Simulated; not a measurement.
Reactions of `N[SiH2]B(N)O`.

Isolated molecules relaxed with PBE0-D4/def2-TZVP; ΔE leaves out vibrations. CBS: MP2 limit from def2 TZ/QZ plus the TZ coupled-cluster correction, frozen cores. This one scheme is used for every species, atoms too. For atomizations the MP2-based limit and the directly extrapolated one differ by several kJ/mol either way, and by 10 to 25 for some Ge, Se and Sn compounds, so smaller differences from it don't rank the levels. DFT in def2-TZVPP. B3LYP here is the variant with VWN-RPA as its local correlation; programs differ in this. Open shells (•) are unrestricted, without spin–orbit coupling. Spin–orbit coupling would lower the free atoms: a little for B, O, Si. Elements past krypton have def2 core potentials. For Ge, Nb, Se, Sn outer-core shells are correlated without core-valence functions, so the limit isn't a true one: a few kJ/mol of doubt a bond, and 10 to 20 or more in all where bonds break to atoms. Scalar relativity is left out up to krypton. Each species was taken in one conformer, which may not be the lowest.

```tsv
reaction	B3LYP-D4 (eV)	ωB97X-V (eV)	MP2/CBS(def2) (eV)	CCSD(T)/CBS(def2) (eV)
`N[SiH2]B(N)O` + CH₃NH₂ → `CNB(N)O` + `N[SiH3]`	-1.02	-1.01	-1.08	-1.02
`N[SiH2]B(N)O` → B• + 7 H• + 2 N• + O• + Si•	45.59	45.61	46.02	45.36
`N[SiH2]B(N)O` + `C=CS` → `C=CS[SiH2]N` + `NBO`	-0.96	-0.94	-1.10	-0.99
`N[SiH2]B(N)O` + `[F][SnH3]` → `NB(O)F` + `N[SiH2][SnH3]`	-1.21	-1.16	-1.27	-1.24
`N[SiH2]B(N)O` + `NC=[Se]` → `NB(N)O` + `N[SiH2]C=[Se]`	-0.67	-0.67	-0.94	-0.89
`N[SiH2]B(N)O` + HCl → `NB(O)[SiH2]Cl` + NH₃	-0.59	-0.59	-0.63	-0.60
`N[SiH2]B(N)O` → `NB(N)O` + `[SiH2]`	1.88	2.04	2.08	1.91
`N[SiH2]B(N)O` + `[CH3][Nb](=[NH])([F])[Cl]` → `N[SiH2]B(O)Cl` + `[CH3][Nb](=[NH])([NH2])[F]`	1.01	0.99	1.03	0.97
`N[SiH2]B(N)O` + `[NH2][GeH2][OH]` → `N[SiH2][O][GeH2][NH2]` + `NBO`	-1.66	-1.63	-1.73	-1.66
`N[SiH2]B(N)O` + `N=C(F)S[SiH2]F` → `N=C(F)S[SiH2]N` + `NB(O)[SiH2]F`	-0.13	-0.12	-0.10	-0.10
```

Largest T1 diagnostic: 0.020, for `[CH3][Nb](=[NH])([NH2])[F]`.

Wall times of runs on species here (2 to 13 atoms): PBE0-D4/def2-TZVPP single point (25 runs), 0.2 to 5.5 s each on 2 to 4 threads, plus one NVIDIA H100 GPU for one of the runs; CCSD(T)/def2-TZVPP single point (25 runs), 0.25 s to 8.3 min each on 2 to 4 threads, plus one NVIDIA H100 GPU for one of the runs. They ran on various AMD EPYC, Arm Neoverse and Intel Xeon processors (where recorded). Some hosts and some GPUs were shared, so the times are rough. The program was a development build.
